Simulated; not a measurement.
Geometry (Å), basis def2-TZVP:
```xyz
18

C      2.76369     0.31475     0.69280
C      1.48886     0.70152    -0.05027
C      0.52080    -0.47652    -0.22224
C     -0.70147    -0.10810    -1.00613
C     -1.96146    -0.06227    -0.57848
C     -2.47418    -0.38637     0.79059
H      3.43445     1.16838     0.80582
H      2.53636    -0.06450     1.69216
H      3.30758    -0.46855     0.15914
H      0.97436     1.50558     0.48349
H      1.74289     1.10406    -1.03576
H      0.25427    -0.86803     0.76134
H      1.04813    -1.28545    -0.74176
H     -0.51378     0.17249    -2.03960
H     -2.72100     0.24382    -1.29259
H     -1.68290    -0.67085     1.48221
H     -3.00107     0.47190     1.21779
H     -3.19675    -1.20688     0.75011
```

Output of a run of the program:

```
WARN dft: RAYON_NUM_THREADS=12 ignored (pool sized by the plan → 12); use --threads N
Functional definition: r2SCAN
integrals: 0.20 GiB planned
1608 factors; their error is unknown
0.36 GiB of the device are held for the grids
1.46 GiB of device memory are held for the factors and their scratch space
mean field: 1.36 GiB planned
mean field evaluation 1: about -6397.3801 eV, gradient 8.7e1 eV
mean field evaluation 2: about -6382.8836 eV, gradient 1.1e2 eV
mean field evaluation 4: about -6415.6668 eV, gradient 8.5e0 eV
mean field evaluation 8: about -6415.8570 eV, gradient 2.6e-1 eV
mean field evaluation 16: about -6415.7887 eV, gradient 1.1e-2 eV
mean field -6415.78865977 eV, -235.7758844687 hartree, gradient 4.4e-5 eV, S^2 0.000000; 0 other end points of the search recorded, 0 dependent functions left out
the calculation of the forces begins
reference -6415.78867440 eV, -235.7758850063 hartree; 24, 24 occupied and 234, 234 virtual orbitals, 1608 factors
relax step   1: F+E_penalty+E_count = -6415.78865977 eV  Δ(F+E_penalty+E_count) = +0.000e0 eV  max|allowed force component| = 2.025e-1 eV/Å  Δτ_max = 0.0000 Å  (32 SCF iters, accepted)
these checks for a lower state are left out or cut short: starts, cluster_reference, orbital_swaps, neighbouring_geometries, increment
integrals: 0.20 GiB planned
1608 factors; their error is unknown
0.36 GiB of the device are held for the grids
1.46 GiB of device memory are held for the factors and their scratch space
mean field: 1.36 GiB planned
mean field -6415.78983270 eV, -235.7759275732 hartree, gradient 2.8e-5 eV, S^2 0.000000; 0 other end points of the search recorded, 0 dependent functions left out
the calculation of the forces begins
reference -6415.78984733 eV, -235.7759281109 hartree; 24, 24 occupied and 234, 234 virtual orbitals, 1608 factors
relax step   2: F+E_penalty+E_count = -6415.78983270 eV  Δ(F+E_penalty+E_count) = -1.173e-3 eV  max|allowed force component| = 6.338e-2 eV/Å  Δτ_max = 0.0070 Å  (33 SCF iters, accepted)
these checks for a lower state are left out or cut short: starts, cluster_reference, orbital_swaps, neighbouring_geometries, increment
integrals: 0.20 GiB planned
1608 factors; their error is unknown
0.36 GiB of the device are held for the grids
1.46 GiB of device memory are held for the factors and their scratch space
mean field: 1.36 GiB planned
mean field evaluation 32: about -6415.7900 eV, gradient 6.1e-4 eV
mean field -6415.79002041 eV, -235.7759344715 hartree, gradient 2.8e-5 eV, S^2 0.000000; 0 other end points of the search recorded, 0 dependent functions left out
the calculation of the forces begins
reference -6415.79003505 eV, -235.7759350094 hartree; 24, 24 occupied and 234, 234 virtual orbitals, 1608 factors
relax step   3: F+E_penalty+E_count = -6415.79002041 eV  Δ(F+E_penalty+E_count) = -1.877e-4 eV  max|allowed force component| = 7.531e-3 eV/Å  Δτ_max = 0.0055 Å  (33 SCF iters, accepted)
these checks for a lower state are left out or cut short: starts, cluster_reference, orbital_swaps, neighbouring_geometries, increment
integrals: 0.20 GiB planned
1608 factors; their error is unknown
0.36 GiB of the device are held for the grids
1.46 GiB of device memory are held for the factors and their scratch space
mean field: 1.36 GiB planned
mean field -6415.79005725 eV, -235.7759358253 hartree, gradient 2.8e-5 eV, S^2 0.000000; 0 other end points of the search recorded, 0 dependent functions left out
the calculation of the forces begins
reference -6415.79007189 eV, -235.7759363634 hartree; 24, 24 occupied and 234, 234 virtual orbitals, 1608 factors
relax step   4: F+E_penalty+E_count = -6415.79005725 eV  Δ(F+E_penalty+E_count) = -3.684e-5 eV  max|allowed force component| = 9.650e-3 eV/Å  Δτ_max = 0.0045 Å  (33 SCF iters, accepted)
these checks for a lower state are left out or cut short: starts, cluster_reference, orbital_swaps, neighbouring_geometries, increment
integrals: 0.20 GiB planned
1608 factors; their error is unknown
0.36 GiB of the device are held for the grids
1.46 GiB of device memory are held for the factors and their scratch space
mean field: 1.36 GiB planned
mean field -6415.79008778 eV, -235.7759369470 hartree, gradient 2.8e-5 eV, S^2 0.000000; 0 other end points of the search recorded, 0 dependent functions left out
the calculation of the forces begins
reference -6415.79010242 eV, -235.7759374851 hartree; 24, 24 occupied and 234, 234 virtual orbitals, 1608 factors
relax step   5: F+E_penalty+E_count = -6415.79008778 eV  Δ(F+E_penalty+E_count) = -3.052e-5 eV  max|allowed force component| = 7.561e-3 eV/Å  Δτ_max = 0.0047 Å  (33 SCF iters, accepted)
these checks for a lower state are left out or cut short: starts, cluster_reference, orbital_swaps, neighbouring_geometries, increment
integrals: 0.20 GiB planned
1608 factors; their error is unknown
0.36 GiB of the device are held for the grids
1.46 GiB of device memory are held for the factors and their scratch space
mean field: 1.36 GiB planned
mean field -6415.79014638 eV, -235.7759391009 hartree, gradient 2.8e-5 eV, S^2 0.000000; 0 other end points of the search recorded, 0 dependent functions left out
the calculation of the forces begins
reference -6415.79016104 eV, -235.7759396393 hartree; 24, 24 occupied and 234, 234 virtual orbitals, 1608 factors
relax step   6: F+E_penalty+E_count = -6415.79014638 eV  Δ(F+E_penalty+E_count) = -5.861e-5 eV  max|allowed force component| = 1.084e-2 eV/Å  Δτ_max = 0.0153 Å  (32 SCF iters, accepted)
these checks for a lower state are left out or cut short: starts, cluster_reference, orbital_swaps, neighbouring_geometries, increment
integrals: 0.20 GiB planned
1608 factors; their error is unknown
0.36 GiB of the device are held for the grids
1.46 GiB of device memory are held for the factors and their scratch space
mean field: 1.36 GiB planned
mean field -6415.79018689 eV, -235.7759405893 hartree, gradient 2.8e-5 eV, S^2 0.000000; 0 other end points of the search recorded, 0 dependent functions left out
the calculation of the forces begins
reference -6415.79020155 eV, -235.7759411281 hartree; 24, 24 occupied and 234, 234 virtual orbitals, 1608 factors
relax step   7: F+E_penalty+E_count = -6415.79018689 eV  Δ(F+E_penalty+E_count) = -4.050e-5 eV  max|allowed force component| = 9.422e-3 eV/Å  Δτ_max = 0.0154 Å  (32 SCF iters, accepted)
these checks for a lower state are left out or cut short: starts, cluster_reference, orbital_swaps, neighbouring_geometries, increment
integrals: 0.20 GiB planned
1608 factors; their error is unknown
0.36 GiB of the device are held for the grids
1.46 GiB of device memory are held for the factors and their scratch space
mean field: 1.35 GiB planned
mean field evaluation 64: about -6415.8456 eV, gradient 1.1e0 eV
mean field -6415.79020825 eV, -235.7759413743 hartree, gradient 2.8e-5 eV, S^2 0.000000; 0 other end points of the search recorded, 0 dependent functions left out
the calculation of the forces begins
reference -6415.79022292 eV, -235.7759419135 hartree; 24, 24 occupied and 234, 234 virtual orbitals, 1608 factors
relax step   8: F+E_penalty+E_count = -6415.79020825 eV  Δ(F+E_penalty+E_count) = -2.136e-5 eV  max|allowed force component| = 7.632e-3 eV/Å  Δτ_max = 0.0170 Å  (32 SCF iters, accepted)
these checks for a lower state are left out or cut short: starts, cluster_reference, orbital_swaps, neighbouring_geometries, increment
integrals: 0.20 GiB planned
1608 factors; their error is unknown
0.35 GiB of the device are held for the grids
1.46 GiB of device memory are held for the factors and their scratch space
mean field: 1.35 GiB planned
mean field -6415.79022580 eV, -235.7759420193 hartree, gradient 2.8e-5 eV, S^2 0.000000; 0 other end points of the search recorded, 0 dependent functions left out
the calculation of the forces begins
reference -6415.79024047 eV, -235.7759425586 hartree; 24, 24 occupied and 234, 234 virtual orbitals, 1608 factors
relax step   9: F+E_penalty+E_count = -6415.79022580 eV  Δ(F+E_penalty+E_count) = -1.755e-5 eV  max|allowed force component| = 2.340e-3 eV/Å  Δτ_max = 0.0028 Å  (33 SCF iters, accepted)
these checks for a lower state are left out or cut short: starts, cluster_reference, orbital_swaps, neighbouring_geometries, increment
integrals: 0.20 GiB planned
1608 factors; their error is unknown
0.35 GiB of the device are held for the grids
1.46 GiB of device memory are held for the factors and their scratch space
mean field: 1.36 GiB planned
mean field -6415.79023105 eV, -235.7759422124 hartree, gradient 2.8e-5 eV, S^2 0.000000; 0 other end points of the search recorded, 0 dependent functions left out
the calculation of the forces begins
reference -6415.79024572 eV, -235.7759427516 hartree; 24, 24 occupied and 234, 234 virtual orbitals, 1608 factors
relax step  10: F+E_penalty+E_count = -6415.79023105 eV  Δ(F+E_penalty+E_count) = -5.253e-6 eV  max|allowed force component| = 2.108e-3 eV/Å  Δτ_max = 0.0032 Å  (33 SCF iters, accepted)
integrals: 0.20 GiB planned
1608 factors; their error is unknown
0.35 GiB of the device are held for the grids
1.46 GiB of device memory are held for the factors and their scratch space
mean field: 1.36 GiB planned
mean field evaluation 96: about -6415.8236 eV, gradient 3.2e0 eV
mean field -6415.79023105 eV, -235.7759422124 hartree, gradient 2.8e-5 eV, S^2 0.000000; 1 other end points of the search recorded, 0 dependent functions left out
the calculation of the forces begins
reference -6415.79024572 eV, -235.7759427516 hartree; 24, 24 occupied and 234, 234 virtual orbitals, 1608 factors
Total energy: -6415.79024572 eV, -235.7759427516 hartree
Atom 0 at     2.776529     0.309709     0.679423 Å, force    -0.000532     0.000187    -0.000344 eV/Å
Atom 1 at     1.505131     0.706625    -0.059451 Å, force     0.000513     0.000305     0.000409 eV/Å
Atom 2 at     0.516781    -0.457579    -0.197122 Å, force    -0.000616     0.000540    -0.000051 eV/Å
Atom 3 at    -0.698549    -0.086270    -0.985082 Å, force    -0.000229    -0.002108    -0.000839 eV/Å
Atom 4 at    -1.966948    -0.057821    -0.571624 Å, force     0.000742     0.000957     0.000481 eV/Å
Atom 5 at    -2.494223    -0.409842     0.781277 Å, force     0.000438     0.000347    -0.001323 eV/Å
Atom 6 at     3.466430     1.151805     0.771404 Å, force    -0.000533    -0.000900    -0.000090 eV/Å
Atom 7 at     2.549340    -0.046916     1.688273 Å, force     0.000271     0.000302    -0.000403 eV/Å
Atom 8 at     3.299673    -0.495461     0.155407 Å, force    -0.000209     0.000338     0.000748 eV/Å
Atom 9 at     1.008764     1.532754     0.461636 Å, force     0.000345    -0.000336    -0.000823 eV/Å
Atom 10 at     1.756589     1.082958    -1.058021 Å, force    -0.000114     0.000052     0.000523 eV/Å
Atom 11 at     0.248495    -0.822739     0.798597 Å, force     0.000551    -0.000104    -0.000713 eV/Å
Atom 12 at     1.031940    -1.287657    -0.700639 Å, force    -0.000549     0.000408     0.000397 eV/Å
Atom 13 at    -0.501550     0.212458    -2.014369 Å, force    -0.000018     0.000855     0.001048 eV/Å
Atom 14 at    -2.720208     0.254386    -1.293080 Å, force     0.000006    -0.000633     0.000376 eV/Å
Atom 15 at    -1.709292    -0.687511     1.484748 Å, force    -0.000571    -0.000156     0.000050 eV/Å
Atom 16 at    -3.049805     0.430956     1.209792 Å, force     0.000222    -0.000590     0.000188 eV/Å
Atom 17 at    -3.200298    -1.244888     0.717453 Å, force     0.000282     0.000534     0.000367 eV/Å
Dipole moment:     0.010442     0.000214     0.053241 e Å
```

Problem. Write an input that produces this run.

Solution. Several could match; the one computed here: 
Input:
```yaml
crystal:
  periodic: [false, false, false]
  atoms:
    - {symbol: C, position_ang: [2.76369132, 0.31474672, 0.69280404]}
    - {symbol: C, position_ang: [1.48885845, 0.70152312, -0.05026561]}
    - {symbol: C, position_ang: [0.52080312, -0.47652226, -0.22223815]}
    - {symbol: C, position_ang: [-0.70146998, -0.10809803, -1.00612560]}
    - {symbol: C, position_ang: [-1.96146057, -0.06227150, -0.57848460]}
    - {symbol: C, position_ang: [-2.47418223, -0.38637167, 0.79058562]}
    - {symbol: H, position_ang: [3.43445351, 1.16838449, 0.80581594]}
    - {symbol: H, position_ang: [2.53636209, -0.06449988, 1.69215530]}
    - {symbol: H, position_ang: [3.30758233, -0.46855399, 0.15914055]}
    - {symbol: H, position_ang: [0.97436493, 1.50558151, 0.48348868]}
    - {symbol: H, position_ang: [1.74289486, 1.10405986, -1.03576104]}
    - {symbol: H, position_ang: [0.25426696, -0.86802930, 0.76134017]}
    - {symbol: H, position_ang: [1.04813169, -1.28545441, -0.74175690]}
    - {symbol: H, position_ang: [-0.51378121, 0.17249191, -2.03959907]}
    - {symbol: H, position_ang: [-2.72100132, 0.24381681, -1.29259016]}
    - {symbol: H, position_ang: [-1.68289798, -0.67084657, 1.48221111]}
    - {symbol: H, position_ang: [-3.00106632, 0.47189529, 1.21778749]}
    - {symbol: H, position_ang: [-3.19675028, -1.20688393, 0.75011351]}
basis:
  gaussian:
    orbitals: def2-TZVP
hamiltonian:
  xc: {name: r2SCAN}
relax: {f_tol: 0.003, max_steps: 100}
```
